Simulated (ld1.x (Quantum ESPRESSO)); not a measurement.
# What one change does to a pseudopotential (astatine (At), TM)

| Property | Result |
| --- | --- |
| Element | At (Z = 85) |
| Generator | ld1.x (Quantum ESPRESSO) 7.5 |
| Type | norm-conserving Troullier–Martins (Kleinman–Bylander form) |
| Functional | PBE |
| Relativity | fully relativistic |
| Frozen core | [Xe] 4f14 5d10 |
| Valence charge | 7 |
| Reference configuration | 6s2 6p3.5 (charge +1.5) |
| Partial waves | 6s (bound): rc 1.50 bohr; 6p (bound): rc 2.25 bohr; 6d channel at -0.05 Ry: rc 1.85 bohr |
| Local potential | the d channel |
| Core correction | a·sin(br)/r model core, default radius (core density twice the valence density) |

Open shells are filled in proportion to 2j + 1 (rel_dist='average').

Change: functional PBEsol.

Cutoffs: the cutoffs (Ry, on a coarse ladder) from which the occupation-weighted sum of valence levels, in a spherical-Bessel basis at the reference potential, stays within 10 and 1 mRy of its value at 400 Ry; they do not see the model core or the augmentation charge, which bear on the density cutoff. Errors are all-electron minus pseudo energies relative to the spin-unpolarised reference configuration.

Problem. Predict the effect on cutoff, ghosts and configuration errors.

Solution. The potential gets neither clearly harder nor softer (55 Ry and 110 Ry → 55 Ry and 110 Ry); both files keep a bound ghost (p, s); the errors of the 7 common tests hardly move.

| quantity | base | changed |
| --- | --- | --- |
| cutoff, loose | 55 Ry | 55 Ry |
| cutoff, tight | 110 Ry | 110 Ry |
| bound ghosts | s, p1/2, p3/2 | s, p1/2, p3/2 |
| error for 6s2 6p5, meV [ΔE -19.09 → -19.15 eV] | -13 | -13 |
| error for 6s2 6p4, meV [ΔE -8.39 → -8.41 eV] | -2.4 | -2.3 |
| error for 6s2 6p3, meV [ΔE 10.55 → 10.58 eV] | -3.6 | -3.5 |
| error for 6s2 6p5.3, meV [ΔE -20.83 → -20.90 eV] | -16 | -16 |
| error for 6s2 6p1, meV [ΔE 75.86 → 76.03 eV] | -168 | -166 |
| error for 6s2 6p2, meV [ΔE 38.44 → 38.54 eV] | -45 | -44 |
| error for 6s1 6p6, meV [ΔE -6.58 → -6.60 eV] | -20 | -18 |
| s: phases at 2.46 bohr within 0.05 rad from the reference energy up to (Ry; the scan ends near 5) | 0.1 | 0.1 |
| p1/2: phases at 2.46 bohr within 0.05 rad from the reference energy up to (Ry; the scan ends near 5) | 3.5 | 3.5 |
| p3/2: phases at 2.46 bohr within 0.05 rad from the reference energy up to (Ry; the scan ends near 5) | 4.1 | 4.1 |
| d3/2: phases at 2.46 bohr within 0.05 rad from the reference energy up to (Ry; the scan ends near 5) | n/a | n/a |
| d5/2: phases at 2.46 bohr within 0.05 rad from the reference energy up to (Ry; the scan ends near 5) | 0.2 | 0.2 |

 A true bound ghost makes a file unfit for plane-wave use even where its test errors are small: the radial tests pick states by their node count and pass the ghost by.

Two timed runs behind this took 1.6 s of wall time each, on one thread (processor not recorded).
